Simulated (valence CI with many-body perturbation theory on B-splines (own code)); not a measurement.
## E1 line list for Cn³¹⁺

Calculated by relativistic CI+MBPT: three valence electrons over a frozen Dirac-Fock core [Xe] 4f14 5d10, a basis of 8 s, 8 p, 9 d, 9 f, 6 g, 3 h, 2 i functions for each j, with the one-electron correlation potential Σ1, the two-electron term Σ2, the three-electron term Σ3, Breit, model QED; selected CI, second order for the rest (own B-spline code, finite nucleus).

The last digits are not significant, and no measured levels were compared; by estimate large intervals hold to a few tenths of a per cent, small ones and those within an open d or f shell to about a per cent. Core correlation moves these levels by up to 11000 cm⁻¹, and in measured spectra 5 to 20 % of such shifts remained as error; rates that hang on mixing are uncertain with them. The start configuration was taken from a lighter ion of the sequence.

Lines 51 to 100 of 188 in falling wavelength, among levels below 299350 cm⁻¹, chosen from the strongest by gf and those to the six lowest levels. Wavelengths and rates use the calculated energies. Electric multipoles are in the length gauge, E1 and E2 with the static RPA response of the core. Weak lines are less certain than strong ones. Lines between different terms over intervals too small for the method are left out, as are lines whose strength nearly cancels. The highest levels of a list are the least certain.

Levels are named by their leading jj configuration (3d3/2^4 stands for four electrons in 3d with j = 3/2), which in mixed levels can hold well under half, so a name can repeat and another be missing. Letters in brackets count levels of one name in rising energy.

| λ vac (Å) | Upper | Lower | A (s⁻¹) | log gf | Branch % |
| --- | --- | --- | --- | --- | --- |
| 1484 | (5f5/2 5f7/2 6s) J=1/2 | (5f5/2 5f7/2^2) J=3/2 [b] | 3.06e+04 | -4.69 | 1.5 |
| 1423 | (5f5/2^2 6s) J=9/2 | (5f5/2^2 5f7/2) J=11/2 [a] | 1.49e+02 | -6.34 | 0.3 |
| 1410 | (5f7/2^2 6s) J=9/2 | (5f5/2 5f7/2^2) J=9/2 [c] | 1.79e+04 | -4.27 | 4.6 |
| 1379 | (5f5/2 5f7/2 6s) J=3/2 [b] | (5f5/2 5f7/2^2) J=5/2 [a] | 1.44e+04 | -4.79 | 0.7 |
| 1358 | (5f7/2^3) J=7/2 | (5f5/2 5f7/2 6s) J=7/2 [b] | 3.00e+03 | -5.18 | 4.1 |
| 1331 | (5f5/2 5f7/2 6s) J=5/2 [b] | (5f5/2 5f7/2^2) J=7/2 [a] | 3.97e+03 | -5.20 | 0.6 |
| 1327 | (5f5/2 5f7/2 6s) J=1/2 | (5f5/2 5f7/2^2) J=1/2 | 2.17e+04 | -4.94 | 1.1 |
| 1322 | (5f5/2 5f7/2 6s) J=11/2 [a] | (5f5/2^2 5f7/2) J=9/2 [b] | 1.31e+04 | -4.38 | 17.4 |
| 1291 | (5f7/2^2 6s) J=9/2 | (5f5/2 5f7/2^2) J=7/2 [c] | 2.29e+04 | -4.24 | 5.8 |
| 1275 | (5f5/2 5f7/2 6s) J=9/2 [a] | (5f5/2^2 5f7/2) J=9/2 [b] | 3.64e+03 | -5.05 | 3.6 |
| 1271 | (5f7/2^3) J=7/2 | (5f5/2 5f7/2 6s) J=9/2 [b] | 1.71e+04 | -4.48 | 23.5 |
| 1260 | (5f5/2^2 6s) J=7/2 | (5f5/2^3) J=5/2 | 8.65e+01 | -6.78 | 0.6 |
| 1232 | (5f5/2 5f7/2^2) J=7/2 [d] | (5f5/2^2 6s) J=9/2 | 6.41e+04 | -3.93 | 77.7 |
| 1232 | (5f5/2 5f7/2 6s) J=7/2 [a] | (5f5/2^2 5f7/2) J=9/2 [b] | 4.34e+03 | -5.10 | 1.9 |
| 1228 | (5f5/2 5f7/2 6s) J=3/2 [b] | (5f5/2 5f7/2^2) J=3/2 [a] | 2.35e+04 | -4.67 | 1.2 |
| 1224 | (5f5/2 6s^2) J=5/2 | (5f5/2 5f7/2 6s) J=5/2 [a] | 1.40e+04 | -4.73 | 4.6 |
| 1218 | (5f7/2^2 6s) J=7/2 | (5f5/2 5f7/2^2) J=9/2 [c] | 1.19e+05 | -3.67 | 11.9 |
| 1187 | (5f5/2 5f7/2 6s) J=11/2 [a] | (5f5/2^2 5f7/2) J=11/2 [b] | 1.35e+04 | -4.47 | 17.9 |
| 1149 | (5f5/2 5f7/2 6s) J=13/2 | (5f5/2 5f7/2^2) J=13/2 [a] | 3.88e+03 | -4.97 | 1.4 |
| 1148 | (5f5/2 5f7/2 6s) J=9/2 [a] | (5f5/2^2 5f7/2) J=11/2 [b] | 4.31e+04 | -4.07 | 42.6 |
| 1120 | (5f5/2 5f7/2 6s) J=9/2 [b] | (5f5/2^2 5f7/2) J=9/2 [b] | 1.65e+04 | -4.51 | 3.2 |
| 1103 | (5f5/2 6s^2) J=5/2 | (5f5/2 5f7/2 6s) J=7/2 [a] | 1.98e+04 | -4.66 | 6.5 |
| 1101 | (5f5/2 5f7/2^2) J=7/2 [d] | (5f5/2^2 6s) J=7/2 | 1.21e+04 | -4.75 | 14.7 |
| 1100 | (5f5/2 5f7/2 6s) J=1/2 | (5f5/2 5f7/2^2) J=3/2 [a] | 1.88e+05 | -4.17 | 9.3 |
| 1083 | (5f5/2 5f7/2 6s) J=7/2 [a] | (5f5/2^2 5f7/2) J=5/2 [b] | 2.65e+04 | -4.43 | 11.4 |
| 1053 | (5f5/2 5f7/2 6s) J=11/2 [b] | (5f5/2 5f7/2^2) J=13/2 [a] | 1.94e+04 | -4.41 | 4.1 |
| 1042 | (5f7/2^2 6s) J=13/2 | (5f5/2 5f7/2^2) J=13/2 [b] | 6.72e+04 | -3.82 | 13.1 |
| 1038 | (5f5/2^2 6s) J=3/2 | (5f5/2^3) J=5/2 | 7.83e+04 | -4.30 | 35.5 |
| 1022 | (5f5/2 5f7/2 6s) J=9/2 [a] | (5f5/2^2 5f7/2) J=7/2 [b] | 5.94e+03 | -5.03 | 5.9 |
| 1021 | (5f5/2 5f7/2 6s) J=9/2 [b] | (5f5/2^2 5f7/2) J=11/2 [b] | 3.58e+04 | -4.25 | 7.0 |
| 1006 | (5f7/2^2 6s) J=13/2 | (5f5/2 5f7/2^2) J=11/2 [b] | 3.83e+03 | -5.09 | 0.7 |
| 987.8 | (5f5/2^2 6s) J=1/2 | (5f5/2^2 5f7/2) J=3/2 [a] | 2.54e+04 | -5.13 | 30.9 |
| 965.9 | (5f5/2^2 6s) J=5/2 | (5f5/2^3) J=5/2 | 1.12e+04 | -5.03 | 2.8 |
| 948.6 | (5f5/2 5f7/2 6s) J=7/2 [b] | (5f5/2^2 5f7/2) J=5/2 [b] | 3.67e+04 | -4.40 | 4.4 |
| 929.0 | (5f7/2^2 6s) J=11/2 | (5f5/2 5f7/2^2) J=13/2 [b] | 1.67e+05 | -3.59 | 13.6 |
| 925.5 | (5f5/2 5f7/2 6s) J=11/2 [a] | (5f5/2^2 5f7/2) J=13/2 | 6.91e+03 | -4.97 | 9.2 |
| 919.7 | (5f5/2 5f7/2 6s) J=9/2 [b] | (5f5/2^2 5f7/2) J=7/2 [b] | 6.64e+03 | -5.07 | 1.3 |
| 900.5 | (5f7/2^2 6s) J=11/2 | (5f5/2 5f7/2^2) J=11/2 [b] | 1.18e+04 | -4.77 | 1.0 |
| 894.9 | (5f5/2 5f7/2 6s) J=7/2 [a] | (5f5/2^2 5f7/2) J=7/2 [a] | 3.09e+04 | -4.53 | 13.3 |
| 880.8 | (5f5/2 5f7/2 6s) J=11/2 [b] | (5f5/2^2 5f7/2) J=9/2 [b] | 3.52e+03 | -5.31 | 0.7 |
| 877.4 | (5f5/2^2 6s) J=3/2 | (5f5/2^3) J=3/2 | 1.41e+05 | -4.19 | 64.0 |
| 875.8 | (5f5/2 5f7/2 6s) J=7/2 [a] | (5f5/2^2 5f7/2) J=5/2 [a] | 3.52e+04 | -4.49 | 15.1 |
| 875.4 | (5f5/2 5f7/2 6s) J=13/2 | (5f5/2^2 5f7/2) J=11/2 [b] | 1.86e+05 | -3.52 | 66.3 |
| 850.5 | (5f7/2^2 6s) J=11/2 | (5f5/2 5f7/2^2) J=9/2 [b] | 1.71e+04 | -4.65 | 1.4 |
| 849.5 | (5f5/2 5f7/2 6s) J=11/2 [a] | (5f5/2^2 5f7/2) J=9/2 [a] | 3.82e+03 | -5.30 | 5.1 |
| 842.9 | (5f7/2^2 6s) J=13/2 | (5f5/2 5f7/2^2) J=11/2 [a] | 3.86e+04 | -4.24 | 7.5 |
| 839.9 | (5f7/2^2 6s) J=7/2 | (5f5/2 5f7/2^2) J=5/2 [a] | 6.25e+03 | -5.28 | 0.6 |
| 837.3 | (5f7/2^2 6s) J=9/2 | (5f5/2 5f7/2^2) J=11/2 [a] | 5.34e+03 | -5.25 | 1.4 |
| 834.5 | (5f5/2 5f7/2 6s) J=9/2 [b] | (5f5/2^2 5f7/2) J=7/2 [a] | 5.94e+03 | -5.21 | 1.2 |
| 833.6 | (5f5/2 5f7/2 6s) J=5/2 [b] | (5f5/2^2 5f7/2) J=3/2 [b] | 7.58e+04 | -4.32 | 11.7 |

**Question.** How does gf follow from A for the line at 1379 Å?

**Answer.** gf = 1.4992 × (2J+1)_upper × A / σ², with σ = 72531 cm⁻¹ and 2J+1 = 4: gf = 1.64e-05.

Timing: the calculation behind this took 2.4 min of wall time on one thread of Arm Neoverse V2. The host was shared with other jobs, which can slow a run.
